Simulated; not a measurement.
Two structures, one formula

The two ends of one reaction step of CH8SSi2, closed shell (PBE0-D4/def2-TZVP).

A:

```xyz
12
angstrom
Si -0.2464 -0.7768 -1.5100
C 1.0597 1.6372 0.5204
S 1.2574 -1.7003 -2.3350
H 1.7101 1.0692 -0.1463
H -0.9383 0.3752 -2.1601
Si -1.1944 -1.4174 0.5357
H 0.8829 1.0689 1.4335
H 0.1095 1.8553 0.0295
H 1.5461 2.5799 0.7707
H -1.9665 -0.2927 1.1269
H -0.1079 -1.8385 1.4536
H -2.1120 -2.5596 0.2813
```

B:

Si1  (0.062, 0.073, -0.598)
C2  (0.605, 1.551, 0.411)
S3  (1.728, -1.135, -1.214)
H4  (2.288, -0.188, -1.987)
H5  (-0.672, 0.549, -1.805)
Si6  (-1.311, -1.373, 0.629)
H7  (1.141, 1.232, 1.307)
H8  (-0.262, 2.144, 0.716)
H9  (1.268, 2.194, -0.173)
H10  (-2.488, -0.621, 1.146)
H11  (-0.564, -1.931, 1.788)
H12  (-1.794, -2.495, -0.219)
(Å)

Basis: def2-TZVPP; cores frozen in the correlated methods. B3LYP uses VWN-RPA correlation.

Task: Which structure is lower at CCSD(T), and by how much? (An estimate is asked for; the value comes from the calculation.)

Result: Computed: B, by 94.6 kJ/mol (electronic energy, against the other). By their contacts, A is a complex of Si₂H₄S ([SiH3][SiH][S]) + CH₄ and B is CH₈SSi₂ ([CH3][SiH]([SiH3])[SH]).

All methods give the same order:

```tsv
method	E(B) − E(A) (kJ/mol)
SPW92	-112.2
PBE-D4	-91.1
BLYP-D4	-74.3
r2SCAN-D4	-96.5
B97M-V	-87.9
PBE0-D4	-104.2
B3LYP-D4	-86.8
r2SCAN0-D4	-105.5
BHLYP-D4	-99.4
CAM-B3LYP-D4	-99.6
wB97X-V	-109.7
wB97M-V	-101.3
B2PLYP	-88.5
PBE-QIDH	-109.0
RPA on PBE	-88.5
HF	-96.1
MP2	-96.9
CCSD	-98.8
CCSD(T)	-94.6
```

T1 diagnostic: at most 0.016.

Labels in which every atom is bracketed show which atoms are joined, not bond orders.

For scale, one of the runs: CCSD(T)/def2-TZVPP, 269 basis functions, launched by `dft run in.yaml --threads 4 --pin off --events-out ev --progress --plain --max-ram 9574MiB`. Hardware: 4 CPU threads of an Arm Neoverse V2, shared host. Wall time 2 min; peak host memory 6.2 GiB.
